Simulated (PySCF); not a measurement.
**Computed vibrations of [Tb(NC)2]+**

[Tb(NC)2]+ (singlet in the valence; each metal's 4f electrons, 8 of them, lie in its core potential, out of spins and levels). PySCF 2.14.0, RKS PBE0, Tb lcecp-1-SVP with ECP54, N def2-SVP, C def2-SVP; non-relativistic Hamiltonian with scalar-relativistic core potentials where named; density fitting; no spin-orbit coupling. Central differences of gradients.

```xyz
5

Tb    0.0000    0.0000   -0.3742
N     1.7427    0.0000    0.8183
C     2.7112    0.0000    1.5229
N    -1.7427    0.0000    0.8183
C    -2.7112    0.0000    1.5229
```

Run from Python with OMP_NUM_THREADS=2. Where DIIS fails, smearing, a level shift and second-order steps follow.
It took 25 s on 2 threads of Arm Neoverse V2, with other jobs on the host.

**Question.** What are the harmonic wavenumbers and infrared intensities?

**Answer.** Modes are labelled in C2v; negative numbers are unstable modes, those under 60 cm⁻¹ near the noise; a finer grid moves soft modes by up to 10 cm⁻¹.
```tsv
cm⁻¹	km/mol	symmetry
60	6.2	a1
143	0.0	a2
146	1.3	b2
147	9.8	b1
199	6.6	a1
478	188.1	b2
481	42.6	a1
2056	1213.3	b2
2088	350.2	a1
```

**Question.** Is this a minimum?

**Answer.** Yes. Ideal gas at 298.15 K and 1 bar: S = 369.0 J/(mol K), Cp = 84.1 J/(mol K), H − H(0 K) = 19.9 kJ/mol (rigid rotor, harmonic modes, spin degeneracy alone, that of the 4f electrons in the core included).

An lcecp potential fixes the number of 4f electrons, so in runs with it no electron can move into or out of that shell.
